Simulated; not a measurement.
Task: Valence configurations of Po I. Calculated with a radial shooting solver on a logarithmic mesh with Libxc functionals: scalar-relativistic Kohn-Sham, SCAN, spin-polarised, spherical densities, finite nucleus; open shells are filled with parallel spins first (spin-orbit coupling, left out, can overturn this in heavy ions); meta-GGA in the generalised Kohn-Sham scheme; Fermi nuclear charge, rms radius 5.5628 fm. Order these by energy: [Xe] 4f14 5d10 6s1 6p5; [Xe] 4f12 5d10 6s2 6p6; [Xe] 4f13 5d10 6s2 6p5; [Hg] 6p4; [Xe] 4f14 5d9 6s2 6p5; [Xe] 4f14 5d9.5 6s2 6p4.5; [Xe] 4f13.5 5d10 6s2 6p4.5; [Xe] 4f14 5d8 6s2 6p6; [Xe] 4f13 5d9 6s2 6p6.

Result: From the lowest, in eV above it: [Hg] 6p4 0.000; [Xe] 4f14 5d10 6s1 6p5 11.749; [Xe] 4f14 5d9.5 6s2 6p4.5 14.730; [Xe] 4f14 5d9 6s2 6p5 30.156; [Xe] 4f14 5d8 6s2 6p6 62.791; [Xe] 4f13.5 5d10 6s2 6p4.5 87.207; [Xe] 4f13 5d10 6s2 6p5 179.08; [Xe] 4f13 5d9 6s2 6p6 214.21; [Xe] 4f12 5d10 6s2 6p6 376.77. NIST lists [Hg] 6p4 as the ground configuration; this level of theory agrees among the configurations tried. The energies are those of spherical high-spin densities, not of single terms.

Run times: 9 timed runs behind this took 0.35 to 0.57 s of wall time each (median 0.39 s), on one thread (processor not recorded).
